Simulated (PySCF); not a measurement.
Identify the unknown among the candidates.

All candidates are C2H8O3Si2.

- Rotational structure: rotational constants A, B, C: 3.783, 0.978, 0.870 GHz [GFN2-xTB]
- 1H NMR: chemical shifts (computed TMS as zero) by class: 7.88 (1 H), 5.67 (2 H), 4.28 (2 H), 3.87 (2 H), 0.37 (1 H) ppm [GIAO PBE0/pcSseg-1]
- Dipole: 1.63 D [B3LYP/def2-SVPD]
- NMR, other nuclei: isotropic shieldings of nuclei other than C and H, by class: -90 (1 O), 133 (1 O), 337 (1 O), 368 (1 Si), 433 (1 Si) ppm [GIAO PBE0/pcSseg-1]
- 13C NMR: chemical shifts (computed TMS as zero) by class: 169.8 (1 C), 55.1 (1 C) ppm [GIAO PBE0/pcSseg-1]
- Triplet: lowest triplet excitation (Tamm–Dancoff): 5.30 eV [TDA B3LYP/def2-SVPD]

Gas-phase values; electronic properties from PySCF, density fitting. Levels stand in brackets. Isolated species at its GFN2-xTB geometry (one conformer only). NMR values are class means; diastereotopic atoms form classes of their own.

Question: Which candidate is it?
A. `O=COC[SiH2][SiH2]O`
B. `O=C([SiH3])OCO[SiH3]`
C. `O=C(C[SiH2]O)O[SiH3]`
D. `CC1O[SiH2]O[SiH2]O1`
E. `CC(=O)O[SiH2]O[SiH3]`

Answer: A. It is `O=COC[SiH2][SiH2]O`. Numbering: `[O:1]=[CH:2][O:3][CH2:4][SiH2:5][SiH2:6][OH:7]`. Its formula, C2H8O3Si2, gives 1 degree of unsaturation: 0 rings and 1 π bond in the structure found. 2 carbons fall into 2 classes; from least to most shielded: ester carbonyl carbon [C2] (169.8 ppm), sp3 carbon bound to oxygen [C4] (55.1 ppm). Hydrogen classes from least to most shielded: 1 H on an ester carbonyl carbon, C2 (7.88 ppm), 2 H on an oxygen-bound silicon, Si6 (5.67 ppm), 2 H on an SiH2 silicon, Si5 (4.28 ppm, a mean of values up to 0.5 ppm apart in this geometry), 2 H on an sp3 carbon bound to oxygen, C4 (3.87 ppm), 1 H on a silanol oxygen, O7 (0.37 ppm). The other shieldings belong to: -90 ppm, ester carbonyl oxygen [O1]; 133 ppm, ester single-bonded oxygen [O3]; 337 ppm, silanol oxygen [O7]; 368 ppm, oxygen-bound silicon [Si6]; 433 ppm, SiH2 silicon [Si5]. The optimised geometry has point group C1 and is an asymmetric top.

The others, at the same levels:
- `CC1O[SiH2]O[SiH2]O1` fails: its computed 13C shifts are 93.5 (1 C), 30.7 (1 C) ppm, 1H shifts are 6.04 (1 H), 5.27 (2 H), 5.08 (2 H), 1.49 (3 H) ppm and lowest triplet excitation (Tamm–Dancoff) is 6.51 eV (against 5.30 eV).
- `CC(=O)O[SiH2]O[SiH3]` fails: its computed 13C shifts are 176.5 (1 C), 24.4 (1 C) ppm, 1H shifts are 5.20 (3 H), 5.17 (2 H), 2.14 (3 H) ppm and rotational constant A is 5.889 GHz (against 3.783 GHz).
- `O=C(C[SiH2]O)O[SiH3]` fails: its computed 13C shifts are 183.2 (1 C), 27.6 (1 C) ppm, 1H shifts are 5.05 (2 H), 4.79 (3 H), 3.54 (1 H), 2.17 (2 H) ppm and rotational constant A is 4.018 GHz (against 3.783 GHz).
- `O=C([SiH3])OCO[SiH3]` fails: its computed 13C shifts are 192.8 (1 C), 85.0 (1 C) ppm, 1H shifts are 5.67 (2 H), 4.83 (3 H), 4.16 (3 H) ppm and lowest triplet excitation (Tamm–Dancoff) is 4.34 eV (against 5.30 eV).

Each candidate is one conformer, not necessarily the lowest. The conformers computed, where there is a choice (atom-mapped SMILES and torsion angles):
- `[CH3:1][C:2](=[O:3])[O:4][SiH2:5][O:6][SiH3:7]`: C1–C2–O4–Si5 180°, C2–O4–Si5–O6 180°, O4–Si5–O6–Si7 180°
- `[O:1]=[C:2]([CH2:3][SiH2:4][OH:5])[O:6][SiH3:7]`: O1–C2–C3–Si4 -66°, C2–C3–Si4–O5 47°, O1–C2–O6–Si7 1°, H–O5–Si4–C3 -17°
- `[O:1]=[C:2]([SiH3:3])[O:4][CH2:5][O:6][SiH3:7]`: O1–C2–O4–C5 -1°, C2–O4–C5–O6 -78°, O4–C5–O6–Si7 71°

The conformers of `O=COC[SiH2][SiH2]O` and `CC1O[SiH2]O[SiH2]O1` aren't listed.

Wall times with 15 atoms in the input: PBE0/pcSseg-1 NMR shielding (5 runs), 24 to 51 s each; TDDFT PBE0/def2-SVPD, 51 s; TDDFT B3LYP/def2-SVPD (4 runs), 42 s to 1.7 min each. They ran on one thread of various Arm Neoverse and Intel Xeon processors. This isn't a like-for-like benchmark. The hosts were shared with other jobs.
